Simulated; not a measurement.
Results at the PBE0-D4/def2-TZVP geometry: size of the dipole moment (PBE/def2-TZVPP) 0.64 D; HOMO–LUMO gap (PBE/def2-TZVPP) 3.63 eV; HOMO energy (PBE/def2-TZVPP) -5.52 eV.

(1) Which molecule gave them?
A. `N/C=C\F`
B. `NC[O][GeH3]`
C. `C1[O][GeH2][Se]1`
D. `BSC(O)OC`

Answers

(1) C. The others give `N/C=C\F`: 1.91, 4.90, -4.79; `NC[O][GeH3]`: 0.61, 5.55, -6.01; `BSC(O)OC`: 1.79, 4.40, -6.49.

Wall time of a run on species here: PBE0-D4/def2-TZVP vibrational analysis, 64 s. It ran on 2 threads of Arm Neoverse V2. Shared host; development build.
